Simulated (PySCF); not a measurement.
Zero-point energy (kcal/mol) of eight compounds of closed-shell metals: PBE-D3(BJ) beside B3LYP-D3(BJ), computed with PySCF for isolated molecules in the bases named; differences from unrounded values. The eight are the first of their class met in an unordered collection, after screening for sound electronic states; none was chosen by its value. Each level has its own optimised geometry.

| molecule | basis | B3LYP-D3(BJ) | PBE-D3(BJ) | difference |
|---|---|---|---|---|
| Al(F)(OH)2(OH2) (AlFH4O3), SMILES O.[F][Al]([OH])[OH] (of its parts, which are bonded in the computed structure), neutral, multiplicity 1 | def2-SVP | 34.84 | 33.93 | -0.91 |
| CH3AlF2S, SMILES C[S][Al]([F])[F] | def2-SVP | 27.93 | 27.21 | -0.72 |
| AlFH5NO2Si, SMILES F[SiH2][NH][Al]([OH])[OH] | def2-SVP | 40.32 | 39.15 | -1.17 |
| CH4FGaO, SMILES C[O][GaH][F] | def2-SVP | 31.46 | 30.55 | -0.91 |
| Al(Cl)3(OH2) (AlCl3H2O), SMILES O.[Cl][Al]([Cl])[Cl] (of its parts, which are bonded in the computed structure), neutral, multiplicity 1 | def2-SVP | 18.99 | 18.52 | -0.48 |
| Al(Cl)3(HOMe) (CH4AlCl3O), SMILES CO.[Al]([Cl])([Cl])[Cl] (of its parts, which are bonded in the computed structure), neutral, multiplicity 1 | def2-SVP | 37.03 | 36.04 | -0.99 |
| Ga(H)(OH)2(SH2) (GaH5O2S), SMILES S.[GaH]([OH])[OH] (of its parts, which are bonded in the computed structure), neutral, multiplicity 1 | def2-SVP | 32.01 | 31.23 | -0.78 |
| Al(H)(Cl)2(HOMe) (CH5AlCl2O), SMILES OC.[Cl][AlH][Cl] (of its parts, which are bonded in the computed structure), neutral, multiplicity 1 | def2-SVP | 40.54 | 39.38 | -1.16 |

PBE-D3(BJ) lies below B3LYP-D3(BJ) in 8 and above it in 0 of the eight; the mean signed difference is -0.89 and the largest -1.17 kcal/mol.
